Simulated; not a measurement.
The numbers below are computed, except where a source is named.
All-electron atom: Sb II in [Kr] 4d10 5s2 5p1 6p1 (not the ground configuration).

Level of theory: scalar-relativistic Kohn-Sham, XLYP, spin-polarised, spherical densities, point nucleus; open shells are filled with parallel spins first (spin-orbit coupling, left out, can overturn this in heavy ions) (a radial shooting solver on a logarithmic mesh with Libxc functionals).

Energy parts (Ry):
total: -12964.01092
kinetic: 13559.97588
electron-nucleus: -31303.44184
Hartree: 5121.27802
exchange-correlation: -341.82297

Orbitals (lengths in bohr, moments of r in powers of bohr):
\begin{tabular}{lrrrr}
orbital & occ. & eigenvalue (Ry) & <r> & <1/r> \\ \hline
1s up & 1 & -2228.985 & 0.02842 & 54.33 \\
1s down & 1 & -2228.983 & 0.02842 & 54.33 \\
2s up & 1 & -340.0269 & 0.1226 & 12.42 \\
2s down & 1 & -340.0259 & 0.1226 & 12.42 \\
2p up & 3 & -305.3752 & 0.1071 & 11.92 \\
2p down & 3 & -305.3733 & 0.1071 & 11.92 \\
3s up & 1 & -67.44189 & 0.3306 & 4.422 \\
3s down & 1 & -67.43975 & 0.3306 & 4.422 \\
3p up & 3 & -56.14911 & 0.3288 & 4.209 \\
3p down & 3 & -56.14667 & 0.3288 & 4.209 \\
3d up & 5 & -38.91263 & 0.3055 & 3.977 \\
3d down & 5 & -38.91034 & 0.3054 & 3.977 \\
4s up & 1 & -11.91924 & 0.7904 & 1.760 \\
4s down & 1 & -11.91395 & 0.7904 & 1.760 \\
4p up & 3 & -8.46060 & 0.8520 & 1.602 \\
4p down & 3 & -8.45497 & 0.8517 & 1.602 \\
4d up & 5 & -3.44176 & 1.028 & 1.296 \\
4d down & 5 & -3.43116 & 1.025 & 1.299 \\
5s up & 1 & -1.84025 & 2.099 & 0.6157 \\
5s down & 1 & -1.78551 & 2.103 & 0.6166 \\
5p up & 1 & -1.16243 & 2.527 & 0.5057 \\
5p down & 0 & -1.11111 & 2.560 & 0.5002 \\
6p up & 1 & -0.35155 & 6.361 & 0.1986 \\
\end{tabular}

The highest occupied level is 6p up at -4.783 eV. The configuration is held as typed, so some empty levels lie below it. Summed over all electrons, <r^2> = 83.26 bohr^2, which gives a Langevin (diamagnetic) susceptibility term of -65.9 x 10^-6 cm^3/mol.

The calculation behind this needed 0.27 s on one thread (processor not recorded).
